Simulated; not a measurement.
Total energies of Be(OMe)2 (C2H6BeO2) from the program at r2SCAN-D4/def2-TZVP, gas phase (1 Eh = 27.2114 eV = 2625.5 kJ/mol). The reference geometry is relaxed at r2SCAN-D4/def2-SVP.

```xyz
11

Be    0.003   -0.014   -0.012
O     0.833    0.803   -0.785
C     1.645    1.627   -1.528
H     2.635    1.165   -1.707
H     1.818    2.594   -1.019
H     1.200    1.849   -2.517
O    -0.827   -0.835    0.758
C    -1.645   -1.623    1.532
H    -1.199   -1.818    2.526
H    -1.832   -2.604    1.055
H    -2.629   -1.144    1.700
```

```tsv
state	geometry	energy (Eh)
charge 0 singlet	reference	-245.06520
charge 1 doublet	reference	-244.72323
free Be atom (singlet)	–	-14.64790
free O atom (triplet)	–	-75.05861
free C atom (triplet)	–	-37.83292
free H atom (doublet)	–	-0.49993
```

(1) Work out the vertical ionisation energy to the doublet.

(2) What is the binding energy per atom against free atoms?

(1) E(charge 1 doublet) − E(charge 0 singlet) = -244.72323 − (-245.06520) = 0.34197 Eh = 9.31 eV. For comparison, −ε of the highest occupied level is 6.41 eV at this level, 2.90 eV less.

(2) Atoms: 1 × (-14.64790) + 2 × (-75.05861) + 2 × (-37.83292) + 6 × (-0.49993) = -243.43054 Eh. Binding: -243.43054 − (-245.06520) = 1.63466 Eh = 44.48 eV, or 4.04 eV for each of 11 atoms (no zero-point energy, no counterpoise term).

Of two timed runs behind this (r2SCAN-D4/def2-TZVP single point; inputs of 11 atoms), the shorter took 2.6 s of wall time and the longer 19 s, on 4 threads of Arm Neoverse V1. Launch command: `dft run in.yaml --threads 4 --pin off --events-out ev --progress --plain --max-ram 3916MiB`. The hosts were shared, and the program was a development build.
